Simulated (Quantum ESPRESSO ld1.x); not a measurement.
The astatine ion At+, 84 electrons, occupied as [Hg] 6p4. All-electron calculation, scalar-relativistic Kohn-Sham, PBEsol, spin-unpolarised, spherical densities, point nucleus. Program: ld1.x of Quantum ESPRESSO 7.5.

Normalised radial functions P(r) = r R(r), r in bohr:

r	4d	5s
0.0009316	0.0000	0.1048
0.001458	0.0001	0.1409
0.0023	0.0003	0.1840
0.003601	0.0012	0.2258
0.005681	0.0039	0.2506
0.008963	0.0127	0.2242
0.01403	0.0394	0.1049
0.02213	0.1168	-0.1271
0.03492	0.3072	-0.3573
0.05466	0.6567	-0.2835
0.08624	1.0207	0.2541
0.135	0.7799	0.5146
0.213	-0.5445	-0.3372
0.336	-1.7235	-0.6605
0.5259	-1.2829	0.7693
0.8297	-0.3327	1.2964
1.309	-0.0237	0.4465
2.049	-0.0003	0.0405
3.233	0.0000	0.0006
5.06	0.0000	0.0000
7.983	0.0000	0.0000

4d: eigenvalue -497.53 eV, 1 radial node at r = 0.182 bohr, <r> = 0.406 bohr, 90 % of the charge inside 0.604 bohr. 5s: eigenvalue -195.54 eV, 4 radial nodes at r = 0.0176, 0.0716, 0.185, 0.425 bohr, <r> = 0.788 bohr, 90 % of the charge inside 1.12 bohr.

The run behind this took 0.75 s (wall time) on one thread (processor not recorded).
